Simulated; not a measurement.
Reaction (cleavage of the Si–Sn bond): `[CH3][AlH][SnH2][SiH3]` + `[OH][GeH]([F])[F]` → `[F][GeH]([F])[O][SiH3]` + `[CH3][AlH][SnH3]`

Calculated with an electronic-structure code (gas phase, PBE0-D4/def2-TZVP geometries, no zero-point term in ΔE). CCSD(T)/CBS adds triple-zeta CCSD(T) − MP2 to the extrapolated MP2 energy (def2 sets, frozen cores). DFT in def2-TZVPP. B3LYP here is the variant with VWN-RPA as its local correlation; programs differ in this. Elements past krypton have def2 core potentials. For Ge, Sn outer-core shells are correlated without core-valence functions, which leaves a few kJ/mol of doubt a bond. Scalar relativity is left out up to krypton. One conformer a species, not always the lowest.

`[CH3][AlH][SnH2][SiH3]`:

Cartesian coordinates in Å:
```
C 0.318 2.460 0.396
Al 1.125 0.892 1.231
Sn 0.463 -1.567 0.453
Si -1.293 -1.588 -1.419
H 1.094 3.108 -0.025
H -0.390 2.218 -0.399
H -0.208 3.060 1.147
H 2.193 1.087 2.396
H -0.163 -2.502 1.749
H 1.824 -2.444 -0.115
H -2.533 -0.900 -0.965
H -1.654 -2.968 -1.842
H -0.776 -0.856 -2.608
```

`[OH][GeH]([F])[F]`:

Cartesian coordinates in Å:
```
O 0.137 0.282 -1.358
Ge 0.166 -0.239 0.303
F -1.385 -0.841 0.739
F 0.368 1.131 1.325
H -0.536 0.940 -1.550
H 1.250 -1.273 0.540
```

`[F][GeH]([F])[O][SiH3]`:

Z-matrix (Å, degrees):
```
Ge
F 1 1.718
O 1 1.729 2 108.3
F 1 1.717 2 104.7 3 115.5
H 1 1.517 2 111.3 3 -124.4
Si 3 1.652 1 137.1 2 51.3
H 6 1.483 3 107.9 1 132.7
H 6 1.483 3 108.9 1 -108.2
H 6 1.485 3 110.5 1 12.4
```

`[CH3][AlH][SnH3]`:

Z-matrix (Å, degrees):
```
C
Al 1 1.951
H 1 1.092 2 113.7
H 1 1.096 2 110.1 3 121.4
H 1 1.096 2 110.3 3 -121.7
Sn 2 2.662 1 122.1 3 -1.5
H 2 1.592 1 119.4 3 178.6
H 6 1.714 2 112.5 1 -119.8
H 6 1.714 2 112.5 1 121.1
H 6 1.714 2 113.7 1 0.6
```

```
             level  ΔE (kcal/mol)  difference from CCSD(T)/CBS
            PBE-D4           -9.9                          4.9
         r2SCAN-D4          -14.2                          0.6
          B3LYP-D4          -15.5                         -0.7
            B2PLYP          -16.3                         -1.5
            r2SCAN          -14.2                          0.6
              PBE0          -11.8                          3.0
    MP2/def2-TZVPP          -15.7                         -0.9
CCSD(T)/def2-TZVPP          -15.9                         -1.1
    MP2/def2-QZVPP          -15.4                         -0.6
      HF/CBS(def2)          -22.9                         -8.1
       CCSD(T)/CBS          -14.8                            0
```

Largest T1 diagnostic among the species: 0.013.

In def2-TZVPP, CCSD(T) changes the Hartree–Fock value by +6.3 kcal/mol (the triples alone add +0.9 kcal/mol) and MP2 changes it by +6.5 kcal/mol. From PBE to PBE0 (25 % exact exchange), in def2-TZVPP and without D4, ΔE moves by −1.8 kcal/mol.

CCSD(T)/CBS has its own doubt, a few kJ/mol and more with outer-core shells, so smaller differences from it don't rank the levels.

Wall-clock times of runs on species here (6 to 13 atoms): PBE-D4/def2-TZVPP single point (4 runs), 2.8 to 3.4 s each on 2 to 4 threads; PBE0-D4/def2-TZVPP single point (4 runs), 2.8 to 4.6 s each on 2 to 4 threads; r2SCAN-D4/def2-TZVPP single point (4 runs), 3.9 to 7 s each on 2 to 4 threads; MP2/def2-QZVPP single point (4 runs), 9.5 to 86 s each on 2 to 4 threads; PBE0-D4/def2-TZVP vibrational analysis (2 runs), 73 s to 2.6 min each on 2 threads; CCSD(T)/def2-TZVPP single point (3 runs), 2.1 s to 5.9 min each on 2 to 4 threads, plus one NVIDIA H100 GPU for one of the runs. They ran on various AMD EPYC and Arm Neoverse processors (where recorded). Some hosts and some GPUs were shared with other jobs. The program was a development build.
